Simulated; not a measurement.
C2H5BOSi, 10 atoms. The species carries charge 0 and has multiplicity 1. The bonds changed during the relaxation, so this is another structure than the one it started from. All runs use 2 threads of an INTEL XEON PLATINUM 8581C on a shared host. Correlated methods freeze the cores.

Question: Give the basis size and wall time and peak host memory of each of these runs. RKS PBE0-D4/def2-QZVPP energy; RKS ωB97M-V/def2-SVP energy; RKS PBE0-D4/def2-TZVP frequencies; RKS PBE0-D4/def2-SVP energy; direct RPA on PBE orbitals/def2-TZVPP energy; RHF-CCSD(T)/def2-TZVPP energy; RKS r2SCAN-D4/def2-TZVPP energy and forces; RKS ωB97M-V/def2-QZVPP energy; RKS PBE0-D4/def2-TZVP relaxation (40 steps); RHF-MP2/def2-QZVPP energy; RKS SPW92 (LDA)/def2-TZVPP energy; RKS HSE06 (plane-wave form)-D4/def2-TZVPP energy. (An estimate is asked.)

Answer: Computed: Other jobs shared the machine, so times are rough.

```tsv
level	job	functions	wall time	peak host memory (GiB)
RKS PBE0-D4/def2-SVP	energy	99	0.9 s	0.22
RKS SPW92 (LDA)/def2-TZVPP	energy	236	2.3 s	0.29
RKS ωB97M-V/def2-SVP	energy	99	2.6 s	0.3
RKS HSE06 (plane-wave form)-D4/def2-TZVPP	energy	236	3.2 s	0.55
RKS r2SCAN-D4/def2-TZVPP	energy and forces	236	4 s	0.32
direct RPA on PBE orbitals/def2-TZVPP	energy	236	4.5 s	0.54
RKS PBE0-D4/def2-QZVPP	energy	448	8 s	1.3
RKS ωB97M-V/def2-QZVPP	energy	448	15 s	1.6
RHF-MP2/def2-QZVPP	energy	448	20 s	2.5
RKS PBE0-D4/def2-TZVP	frequencies	191	2.1 min	0.47
RKS PBE0-D4/def2-TZVP	relaxation (40 steps)	191	2.1 min	0.48
RHF-CCSD(T)/def2-TZVPP	energy	236	3.3 min	1.9
```

Hardware for the timed runs behind this: 2 threads of Intel Xeon Platinum 8581C. The machines were shared, and the program was a development build.
